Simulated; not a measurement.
Values are calculated unless marked as measured or tabulated.
Species: the neon ion Ne3+. Configuration: [He] 2s2 2p1 3d2 (not the ground configuration).

Level of theory: non-relativistic Kohn-Sham, PBEsol, spin-polarised, spherical densities, point nucleus; open shells are filled with parallel spins first (a radial shooting solver on a logarithmic mesh with Libxc functionals).

Energy parts (Ry):
total: -236.51108
kinetic: 236.15103
electron-nucleus: -524.31922
Hartree: 69.43969
exchange-correlation: -17.78258

Orbitals (lengths in bohr, moments of r in powers of bohr; <r^-3> diverges for s and p1/2):
orbital  occ.  eigenvalue (Ry)     <r^4>     <r>   <r^-3>   <1/r>
1s up       1        -70.66264  0.002920  0.1579        -   9.606
1s down     1        -70.53841  0.002892  0.1576        -   9.619
2s up       1         -9.74568    0.7440  0.7443        -   1.971
2s down     1         -9.39195    0.7540  0.7468        -   1.960
2p up       1         -8.27091    0.6390  0.6767    20.26   1.897
2p down     0         -7.89537    0.6540  0.6804    20.11   1.889
3s up       0         -2.75608     34.99   2.065        -  0.6831
3p up       0         -2.36659     41.63   2.126    3.387  0.6430
3d up       2         -1.87058     42.56   2.064   0.4039  0.5818
4d up       0         -0.85721     928.3   4.694   0.1346  0.2857
4f up       0         -0.75608     699.6   4.355  0.02932  0.2624

The highest occupied level is 3d up at -25.451 eV. The configuration is held as typed, so some empty levels lie below it. Summed over all electrons, <r^2> = 11.89 bohr^2, which gives a Langevin (diamagnetic) susceptibility term of -9.41 x 10^-6 cm^3/mol. The spin density at the nucleus is -0.4293 e/bohr^3 (1s -0.7821, 2s 0.3528), a Fermi contact field of -22.5 T. The density falls to 0.001 e/bohr^3 at r = 3.63 bohr. Spin moment in Bohr magnetons: 3. Virial ratio -V/T = 2.00152. The electron density at the nucleus is 636.9 e/bohr^3.

The run behind this took 0.09 s of wall time on one thread (processor not recorded).
